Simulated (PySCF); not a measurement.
## How methods differ on the excitation energy of Po

Po [Xe] 4f14 5d10 6s2 6p4 (3P) → Po [Xe] 4f14 5d10 6s1 6p4 6d1 (high-spin determinant), as a difference of total energies. All numbers are calculated (PySCF 2.14, the spin-free X2C one-electron Hamiltonian (Gaussian nucleus), in aug-cc-pVTZ-DK3 (9s8p6d3f, 84 functions)). Correlated levels: valence: [Xe] 4f14 5d10 frozen. The calculations carry no spin-orbit coupling.

| method | excitation energy (eV) |
| --- | --- |
| UHF | 17.165 |
| LDA | 18.456 |
| PBE | 18.018 |
| PBE0 | 18.037 |
| r2SCAN | 18.059 |
| TPSS | 17.990 |
| B3LYP | 18.307 |
| MP2 (valence) | 17.373 |
| SCS-MP2 (valence) | 17.484 |

Problem. How much does correlation contribute at MP2 (valence)?

Solution. 17.373 − (17.165) = 0.208 eV, measured against UHF.

Spin-orbit coupling is strong in these open shells (close to jj coupling). The scalar numbers leave it out and a first-order estimate fails, so it can dominate the gap to the real levels.

The upper state lies above the first ionisation limit, where it may autoionise and the basis confines it.

The promoted electron is Rydberg-like, and one or two diffuse shells describe it only roughly, which tends to raise the upper state.

One determinant can mix LS terms or lose the atom's symmetry, so its energy needn't be that of a pure term.
